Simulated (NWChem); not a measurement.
System: AlH$_{5}$O$_{3}$; SMILES of its parts O.[AlH]([OH])[OH]

NWChem input:

```
start job
memory heap 200 mb stack 900 mb global 1100 mb
geometry units angstroms noautosym nocenter noautoz
  Al     0.222798    -0.058467    -0.449159
  H      0.476841    -0.263798    -2.002666
  O     -0.137563    -1.435399     0.545987
  H      0.227743    -2.314826     0.454528
  O      0.899881     1.326208     0.351427
  H      1.756775     1.718399     0.187190
  O     -1.561667     0.651748     0.032968
  H     -1.258095     1.412935     0.560012
  H     -1.814213    -0.044780     0.665370
end
basis spherical
  Al library def2-svp
  H library def2-svp
  O library def2-svp
end
dft
  xc b3lyp
  iterations 150
  mulliken
end
task dft energy
esp
  recalculate
  probe 0.07
  range 0.3
  factor 1.0
  spacing 0.02
end
task esp
```

Output (shortened):

```
             Northwest Computational Chemistry Package (NWChem) 7.3.0
             --------------------------------------------------------

                             Geometry "geometry" -> ""
                             -------------------------

 Output coordinates in angstroms (scale by  1.889725989 to convert to a.u.)

  No.       Tag          Charge          X              Y              Z
 ---- ---------------- ---------- -------------- -------------- --------------
    1 Al                  13.0000     0.22279800    -0.05846700    -0.44915900
    2 H                    1.0000     0.47684100    -0.26379800    -2.00266600
    3 O                    8.0000    -0.13756300    -1.43539900     0.54598700
    4 H                    1.0000     0.22774300    -2.31482600     0.45452800
    5 O                    8.0000     0.89988100     1.32620800     0.35142700
    6 H                    1.0000     1.75677500     1.71839900     0.18719000
    7 O                    8.0000    -1.56166700     0.65174800     0.03296800
    8 H                    1.0000    -1.25809500     1.41293500     0.56001200
    9 H                    1.0000    -1.81421300    -0.04478000     0.66537000

 Effective nuclear repulsion energy (a.u.)     179.8129794306

                                 NWChem DFT Module
                                 -----------------

 Summary of "ao basis" -> "ao basis" (spherical)
 ------------------------------------------------------------------------------
       Tag                 Description            Shells   Functions and Types
 ---------------- ------------------------------  ------  ---------------------
 Al                         def2-svp                 8       18   4s3p1d
 H                          def2-svp                 3        5   2s1p
 O                          def2-svp                 6       14   3s2p1d

            General Information
            -------------------
          SCF calculation type: DFT
          Wavefunction type:  closed shell.
          No. of atoms     :     9
          No. of electrons :    42
           Alpha electrons :    21
            Beta electrons :    21
          Charge           :     0
          Spin multiplicity:     1
          Use of symmetry is: off; symmetry adaption is: off
          Maximum number of iterations: 150
          AO basis - number of functions:    85
                     number of shells:    41
          Convergence on energy requested:  1.00D-06
          Convergence on density requested:  1.00D-05
          Convergence on gradient requested:  5.00D-04

              XC Information
              --------------
                         B3LYP Method XC Potential
                     Hartree-Fock (Exact) Exchange  0.200
                        Slater Exchange Functional  0.800 local
                    Becke 1988 Exchange Functional  0.720 non-local
              Lee-Yang-Parr Correlation Functional  0.810
                  VWN I RPA Correlation Functional  0.190 local

             Grid Information
             ----------------
          Grid used for XC integration:  medium
          Radial quadrature: Mura-Knowles
          Angular quadrature: Lebedev.
          Tag              B.-S. Rad. Rad. Pts. Rad. Cut. Ang. Pts.
          ---              ---------- --------- --------- ---------
          Al                  1.25       88           8.0       590
          H                   0.35       45          11.0       434
          O                   0.60       49          10.0       434
          Grid pruning is: on
          Number of quadrature shells:   460
          Spatial weights used:  Erf1

      Superposition of Atomic Density Guess
      -------------------------------------

 Sum of atomic energies:        -468.36127386

      Non-variational initial energy
      ------------------------------

 Total energy =    -469.348197
 1-e energy   =   -1005.055724
 2-e energy   =     355.894548
 HOMO         =      -0.414022
 LUMO         =       0.020425

[...]

                     NWChem Electrostatic Potential Fit Module
                     -----------------------------------------

 Atom parameters

 Number of atoms is                                    9
 Number of basis functions is                         85

 Grid parameters

 Maximum number of grid points is                  38553
 Number of grid points is                          38552
 Grid range                                     0.300000 nm
 Grid spacing                                   0.020000 nm
 Probe radius                                   0.070000 nm
 Atom radius factor                             1.000000

 Atomic radii

    1    0.100000
    8    0.136000
   13    0.195000
 FASTESP  F
  using M.O. file = ./job.movecs

    Atom              Coordinates                           Charge

                                                  ESP

    1 Al    0.022280   -0.005847   -0.044916    0.973663
    2 H     0.047684   -0.026380   -0.200267   -0.321428
    3 O    -0.013756   -0.143540    0.054599   -0.825635
    4 H     0.022774   -0.231483    0.045453    0.387943
    5 O     0.089988    0.132621    0.035143   -0.824753
    6 H     0.175678    0.171840    0.018719    0.388111
    7 O    -0.156167    0.065175    0.003297   -0.624799
    8 H    -0.125810    0.141294    0.056001    0.422718
    9 H    -0.181421   -0.004478    0.066537    0.424179
                                            ------------
                                               -0.000000

 Dipole moment                                  0.475865

 Quadrupole moment Qxx                          8.919210
                   Qyy                          4.569377
                   Qzz                        -13.488587

 RMS deviation kJ/mol                           0.058185

 RRMS %                                        21.852405
```

Level: B3LYP/def2-SVP. Coordinates come from a PBE0/def2-SVP optimisation.
